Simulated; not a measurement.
Results of a calculation; reference values are marked as such.
Numerical settings for the rutherfordium ion Rf+, [Rn] 5f14 6d1 7s2. Level of theory: Dirac Kohn-Sham, PBE, spin-unpolarised, spherical densities, finite nucleus; open shells fill j = l - 1/2 first; Fermi nuclear charge, rms radius 5.95 fm (estimated from 0.836 A^(1/3) + 0.57 fm) (a radial shooting solver on a logarithmic mesh with Libxc functionals). The defaults (mesh step 0.008 in ln r, mesh end at 40 bohr or more with all orbitals vanishing there, Anderson mixing 0.5 over 9 steps, residual threshold near 1e-9 with the energy settled to 1e-9 hartree or 1e-11 of itself, here a cap of 92 iterations) give E = -38712.799 hartree and 6d3/2 at -9.932 eV in 16 iterations. Run on one thread of a shared host, so times are rough (Arm Neoverse N1): 0.3 s of CPU time, 0.3 s wall, 16 iterations on 2398 mesh points. Changes against that run (0 stands for a change within the tolerance of the run):

mesh step in ln r 0.05: iterations 16; converged yes; E (mhartree) +0.561; e(6d3/2) (meV) 0; CPU (s) 0.08
mesh step in ln r 0.02: iterations 16; converged yes; E (mhartree) +0.00295; e(6d3/2) (meV) 0; CPU (s) 0.14
mesh step in ln r 0.2: iterations 4; converged no; E (mhartree) diverged; CPU (s) 0.01
mesh end (bohr) 400: iterations 16; converged yes; E (mhartree) 0; e(6d3/2) (meV) 0; CPU (s) 0.3
mesh end (bohr) 1: iterations 14; converged level above zero; E (mhartree) +4.51e+05; e(6d3/2) (meV) +9.84e+05; CPU (s) 0.18
residual threshold 1e-05: iterations 11; converged yes; E (mhartree) 0; e(6d3/2) (meV) -0.154; CPU (s) 0.24
residual threshold 0.1: iterations 9; converged yes; E (mhartree) 0; e(6d3/2) (meV) +3.36; CPU (s) 0.22
mixing 0.05: iterations 26; converged yes; E (mhartree) 0; e(6d3/2) (meV) 0; CPU (s) 0.48
linear mixing, mixing 1: iterations 92; converged no; E (mhartree) +2.32e+06; e(6d3/2) (meV) +9.08e+03; CPU (s) 5.7
linear mixing, mixing 0.8: iterations 92; converged no; E (mhartree) +8.02e+04; e(6d3/2) (meV) -7.94e+03; CPU (s) 3.1
mixing history 3: iterations 18; converged yes; E (mhartree) 0; e(6d3/2) (meV) 0; CPU (s) 0.31
iteration cap 3: iterations 3; converged no; E (mhartree) +76; e(6d3/2) (meV) -557; CPU (s) 0.08

Settled on a wrong energy, with an occupied level pushed above zero by the early mesh end: mesh end (bohr) 1 (+451 hartree). Apart from these: no run marked as converged misses the energy by more than 1 mhartree. A mesh that ends early acts as a hard wall.
